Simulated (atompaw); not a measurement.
## Pseudopotential generation for lead (Pb): PAW (atompaw), PBE, scalar-relativistic.

atompaw 4.2.0.5 input, output lines left out:

```
Pb 82
GGA-PBE scalarrelativistic loggrid 2001 logderivrange -4 5 226
6 6 5 4 0 0
6 1 2
0 0 0
c
c
c
c
c
v
c
c
c
c
v
c
c
v
c
2
2.45 1.90 2.20 2.35
y
1.4
n
y
0.4
n
y
-0.75
n
custom polynom2 7 10 vanderbiltortho sinc
3 0 vpsmatchnc
2.45
2.45
2.45
2.45
2.45
1.50
```

All-electron outer shells of the reference configuration (PBE, scalar-relativistic, ld1.x):

| shell | level (eV) | outermost node (bohr) | outermost maximum (bohr) |
| --- | --- | --- | --- |
| 4f | -132.89 | – | 0.35 |
| 5p | -85.83 | 0.49 | 0.88 |
| 5d | -21.18 | 0.52 | 1.07 |
| 6s | -12.04 | 1.01 | 1.95 |
| 6p | -3.50 | 1.18 | 2.67 |

Problem. Does this generation succeed?

Solution. No. atompaw 4.2.0.5 stopped with "atompaw: The overlap operator has at least one negative eigenvalue!": the overlap operator built from these waves and projectors is not positive definite.

Run time: the atompaw run behind this lasted 16 s of wall time on one thread (processor not recorded).
